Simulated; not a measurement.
Hs+, configuration [Hg] 5f14 6p5.75 6d5.25 7s2 (fractional occupations, a model configuration). Method: Dirac Kohn-Sham, revPBE, spin-unpolarised, spherical densities, point nucleus; open shells are shared between the two j in proportion to 2j + 1; computed with a radial shooting solver on a logarithmic mesh with Libxc functionals.

Unscreened Slater integrals over Kohn-Sham orbitals (cm^-1). Large and small components are both included. Empty in this configuration: 7p1/2.

integral          value
F0(6d5/2,6d5/2)   99032
F2(6d5/2,6d5/2)   52066
F4(6d5/2,6d5/2)   34541
F0(6d5/2,6d3/2)  102420
F2(6d5/2,6d3/2)   53747
G2(6d5/2,6d3/2)   53495
G4(6d5/2,6d3/2)   35556
F0(6d5/2,7s1/2)   84474
G2(6d5/2,7s1/2)   32893
F0(6d5/2,5f7/2)  125330
F2(6d5/2,5f7/2)   35574
F4(6d5/2,5f7/2)   17440
G1(6d5/2,5f7/2)   12959
G3(6d5/2,5f7/2)   11198
G5(6d5/2,5f7/2)  8891.5
F0(6d5/2,7p1/2)   72959
G3(6d5/2,7p1/2)   17969
F0(6d3/2,6d3/2)  106230
F2(6d3/2,6d3/2)   56044
F0(6d3/2,7s1/2)   86260
G2(6d3/2,7s1/2)   29804
F0(6d3/2,5f7/2)  133190
F2(6d3/2,5f7/2)   40622
G3(6d3/2,5f7/2)   13887
G5(6d3/2,5f7/2)   10923
F0(6d3/2,7p1/2)   74039
G1(6d3/2,7p1/2)   22195
F0(7s1/2,7s1/2)   76504
F0(7s1/2,5f7/2)   97408
G3(7s1/2,5f7/2)  4423.0
F0(7s1/2,7p1/2)   68164
G1(7s1/2,7p1/2)   44516
F0(5f7/2,5f7/2)  244220
F2(5f7/2,5f7/2)  123630
F4(5f7/2,5f7/2)   81977
F6(5f7/2,5f7/2)   60727
F0(5f7/2,7p1/2)   80729
G4(5f7/2,7p1/2)  2701.6
F0(7p1/2,7p1/2)   62363

Run time: the calculation behind this took 0.25 s of wall time on one thread of Arm Neoverse V2. The host was shared, so the time is rough.
